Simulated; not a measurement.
Base molecule (SMILES): [OH][Al]([F])[F]. Structures are relaxed separately at B3LYP-D3(BJ)/def2-TZVP, one conformer each, not searched for the lowest. Valence correlation only, unless marked. Open shells are spin-unrestricted. No spin-orbit coupling. Non-relativistic. CBS(X,Y): correlation extrapolated as X^-3; Hartree-Fock from the larger set. The bracket is a focal-point correction in the basis named. Vertical energies are electronic, to the SCF solution reached for that spin.

Levels, all with the program: PBE/def2-TZVPD, and a column headed coupled cluster (CCSD(T) or an MP2 limit with a CCSD(T) correction), which has limits of its own: vertical ionisation energy to the doublet at RI-MP2/CBS(aug-cc-pV(T+d)Z,aug-cc-pV(Q+d)Z)+[CCSD(T)-MP2]/aug-cc-pV(T+d)Z; vertical triplet energy at RI-MP2/CBS(aug-cc-pV(T+d)Z,aug-cc-pV(Q+d)Z)+[CCSD(T)-MP2]/aug-cc-pV(T+d)Z.

| property of the base | coupled cluster | PBE |
|---|---|---|
| vertical ionisation energy to the doublet (eV) | 13.20 | 12.42 |
| vertical triplet energy (eV) | 7.36 | 6.51 |

Question: What happens with Al replaced by B, giving OB(F)F [difluoroborinic acid]? Give the coupled-cluster values, and the shifts at both levels.

Answer: vertical ionisation energy to the doublet 14.12 eV (+0.92; PBE +0.92); vertical triplet energy 9.07 eV (+1.71; PBE +1.92).

Question: What happens with H on O replaced by CH3, giving C[O][Al]([F])[F]? Give the coupled-cluster values, and the shifts at both levels.

Answer: vertical ionisation energy to the doublet 11.67 eV (-1.53; PBE -1.41); vertical triplet energy 6.67 eV (-0.69; PBE -0.74).
